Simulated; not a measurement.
`[Br][SnH3]` + `OC(F)(F)F` → `FC(F)(F)[O][SnH3]` + HBr  (ligand exchange at the Sn–Br bond)

Isolated molecules relaxed with PBE0-D4/def2-TZVP; ΔE leaves out vibrations. CCSD(T)/CBS adds triple-zeta CCSD(T) − MP2 to the extrapolated MP2 energy (def2 sets, frozen cores). Functionals use def2-TZVPP. B3LYP here is the variant with VWN-RPA as its local correlation; programs differ in this. def2 core potentials past Kr. For Br, Sn outer-core shells are correlated without core-valence functions, which leaves a few kJ/mol of doubt a bond. Scalar relativity is left out up to krypton. One conformer a species, not always the lowest.

```
             level  ΔE (kJ/mol)  difference from CCSD(T)/CBS
           BLYP-D4         54.4                         -9.3
            B97M-V         59.6                         -4.1
          B3LYP-D4         61.3                         -2.4
          BHLYP-D4         68.4                          4.7
           LC-ωPBE         64.3                          0.6
      MP2/def2-SVP         61.3                         -2.4
   CCSD/def2-TZVPP         61.7                         -2.0
CCSD(T)/def2-TZVPP         59.3                         -4.4
SCS-MP2/def2-QZVPP         62.2                         -1.5
     MP2/CBS(def2)         67.2                          3.5
       CCSD(T)/CBS         63.7                            0
```

Largest T1 diagnostic among the species: 0.013.

In def2-TZVPP, CCSD(T) changes the Hartree–Fock value by −18.9 kJ/mol (the triples alone add −2.4 kJ/mol) and MP2 changes it by −15.4 kJ/mol. From PBE to PBE0 (25 % exact exchange), in def2-TZVPP and without D4, ΔE moves by +6.8 kJ/mol.

CCSD(T)/CBS has its own doubt, a few kJ/mol and more with outer-core shells, so smaller differences from it don't rank the levels.

Wall-clock times of runs on species here (2 to 9 atoms): LC-wPBE/def2-TZVPP single point, 0.55 s on 2 threads; BLYP-D4/def2-TZVPP single point (4 runs), 0.44 s to 2.4 min each on 2 to 4 threads; CCSD(T)/def2-QZVPP single point, 6.5 s on 2 threads; PBE0-D4/def2-TZVP vibrational analysis (4 runs), 3.5 s to 2.8 min each on 2 to 4 threads. They ran on AMD EPYC 7R13 or Arm Neoverse V1 (where recorded). Some hosts were shared, and the program was a development build.
